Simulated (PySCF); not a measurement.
29Si chemical shifts

Computed data (PySCF 2.14): σ from GIAO-PBE0/pcSseg-1, GFN2-xTB geometry. Rapidly exchanging positions averaged, one conformer, isolated molecule, relativity neglected.

Shieldings were converted by a linear fit to measured shifts: 29Si (scatter 8.9 ppm rms, 25.8 ppm with the 6 outliers that the fit left out vs TMS, solution or neat liquid). A few per cent of atoms miss by over 2 rms, more outside the fitted compound classes.

**Question.** Give the 29Si shifts of `C[Si](C)(C)O[SiH3]`, `ClC[SiH]1OCCO1`, `C=C(Cl)[SiH2]O[SiH2][SiH](C)C`, `CC[SiH2]CO[SiH3]`, `OCCC([SiH3])[SiH3]`, `CC(C)[SiH2]O[SiH3]`, `CO[Si](C)(C)[SiH3]`, `CC(C)[Si@H](O)[SiH3]`.

**Answer.** 
| compound | environment | δ (ppm) |
| --- | --- | --- |
| [CH3:1][Si:2]([CH3:3])([CH3:4])[O:5][SiH3:6] | Si2: silicon bonded to 3 C, O | 0.2 |
| [CH3:1][Si:2]([CH3:3])([CH3:4])[O:5][SiH3:6] | Si6: silicon bonded to O, 3 H | -46.1 |
| ClC[SiH]1OCCO1 | silicon bonded to C, 2 O, H, in a 5-membered ring | 3.4 |
| [CH2:1]=[C:2]([Cl:3])[SiH2:4][O:5][SiH2:6][SiH:7]([CH3:8])[CH3:9] | Si6: silicon bonded to O, Si, 2 H | -25.3 |
| [CH2:1]=[C:2]([Cl:3])[SiH2:4][O:5][SiH2:6][SiH:7]([CH3:8])[CH3:9] | Si4: silicon bonded to C, O, 2 H | -38.8 |
| [CH2:1]=[C:2]([Cl:3])[SiH2:4][O:5][SiH2:6][SiH:7]([CH3:8])[CH3:9] | Si7: silicon bonded to 2 C, Si, H | -46.6 |
| [CH3:1][CH2:2][SiH2:3][CH2:4][O:5][SiH3:6] | Si6: silicon bonded to O, 3 H | -40.3 |
| [CH3:1][CH2:2][SiH2:3][CH2:4][O:5][SiH3:6] | Si3: silicon bonded to 2 C, 2 H | -42.2 |
| OCCC([SiH3])[SiH3] | silicon bonded to C, 3 H (×2) | -64.0 |
| [CH3:1][CH:2]([CH3:3])[SiH2:4][O:5][SiH3:6] | Si4: silicon bonded to C, O, 2 H | -21.5 |
| [CH3:1][CH:2]([CH3:3])[SiH2:4][O:5][SiH3:6] | Si6: silicon bonded to O, 3 H | -43.6 |
| [CH3:1][O:2][Si:3]([CH3:4])([CH3:5])[SiH3:6] | Si3: silicon bonded to 2 C, O, Si | 4.9 |
| [CH3:1][O:2][Si:3]([CH3:4])([CH3:5])[SiH3:6] | Si6: silicon bonded to Si, 3 H | -116.9 |
| [CH3:1][CH:2]([CH3:3])[Si@H:4]([OH:5])[SiH3:6] | Si4: silicon bonded to C, O, Si, H | -3.1 |
| [CH3:1][CH:2]([CH3:3])[Si@H:4]([OH:5])[SiH3:6] | Si6: silicon bonded to Si, 3 H | -108.7 |

Run times: 8 timed runs behind this (PBE0/pcSseg-1 NMR shielding; inputs of 14 to 22 atoms) needed 23 to 97 s of wall time each (median 48 s), on one thread of various Arm Neoverse and Intel Xeon processors (where recorded). Some hosts were shared, so the times are rough.
